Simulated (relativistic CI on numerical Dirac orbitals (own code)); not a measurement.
**Slater and spin-orbit integrals, Rf LXX**

These numbers are calculated, not measured: Dirac-Coulomb-Breit CI, KLI orbitals optimised for each configuration, model QED (radiative potential, 1s self-energy scaled to tabulated hydrogen-like ionisation energies), unscaled Slater integrals (own radial code, finite nucleus).

Slater integrals F^k, G^k are unscaled and averaged over j, outside the closed core [Ar] 3d10; ζ comes from projecting the Hamiltonian with its Breit term on Σ l·s of the shell.

- 4s2 4p5: ζ(4p) = 3.2575e+06 cm⁻¹; <r>(4p) = 0.2529, <r^2>(4p) = 0.07297 (bohr units).
- 4s2 4p4 4d: F^2(4p,4p) = 392530, ζ(4p) = 3.2602e+06, F^2(4p,4d) = 388820, G^1(4p,4d) = 473990, G^3(4p,4d) = 304530, ζ(4d) = 371300 cm⁻¹; <r>(4p) = 0.2529, <r^2>(4p) = 0.07298, <r>(4d) = 0.253, <r^2>(4d) = 0.0734 (bohr units).
- 4s2 4p4 4f: F^2(4p,4p) = 392380, ζ(4p) = 3.2544e+06, F^2(4p,4f) = 400660, G^2(4p,4f) = 295150, G^4(4p,4f) = 222130, ζ(4f) = 82491 cm⁻¹; <r>(4p) = 0.253, <r^2>(4p) = 0.07304, <r>(4f) = 0.2298, <r^2>(4f) = 0.05928 (bohr units).

Averages of the first 10 configurations, taken without configuration mixing, which lowers the lowest level and can move excited configurations by several eV; other configurations of the list can lie among them:

```csv
Configuration,Parity,States,Average energy above the lowest level (eV)
4s2 4p5,odd,6,203.2
4s2 4p4 4d,even,150,748.4
4s 4p6,even,2,820.4
4s2 4p4 4f,odd,210,1123.8
4s 4p5 4d,odd,120,1358.0
4s 4p5 4f,even,168,1733.6
4s2 4p3 4d 4f,even,2800,1670.3
4s 4p4 4d2,even,1350,1900.7
4p6 4d,even,10,1985.4
4p6 4f,odd,14,2361.1
```

Time and hardware: the calculation behind this needed 1.6 s (wall time) on one thread of Arm Neoverse V2. The host was shared, so the time is rough.
